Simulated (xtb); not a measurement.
C3H10N, charge +1, singlet, at a GFN2-xTB geometry. Base run: GFN1-xTB in xtb.

Geometry (Å):
```xyz
14

C     -0.3973    -1.2852     0.5794
C      0.0955     0.1334     0.3694
C     -0.9934     1.0699    -0.1171
N      1.1911     0.1016    -0.6760
H     -0.8447    -1.6844    -0.3278
H      0.4051    -1.9441     0.9020
H     -1.1585    -1.2952     1.3536
H      0.5449     0.5190     1.2885
H     -0.6120     2.0738    -0.2863
H     -1.7750     1.1403     0.6332
H     -1.4486     0.7014    -1.0334
H      0.8005    -0.2581    -1.5578
H      1.9585    -0.5167    -0.3842
H      1.5633     1.0443    -0.8459
```
Charge +1, spin multiplicity 1.
All else is at xtb's defaults.
Base energy -14.51229 Eh.

Each row names what was changed in the base input (with any setting that the change needs).

```csv
change,ΔE vs base (kcal/mol),SCF cycles
base,0.000,9
charge = 2; multiplicity = 4,733.5,22
charge = 3; multiplicity = 1,1143.4,15
charge = 2; multiplicity = 2,498.0,13
charge = 1; multiplicity = 3,214.4,16
charge = 0; multiplicity = 2,-159.7,17
charge = 1; multiplicity = 5,453.4,19
```

All states are at the same geometry, so the differences are vertical. In GFN-xTB differences between charges lack an empirical shift and aren't ionisation energies, and spin states lack spin polarisation.
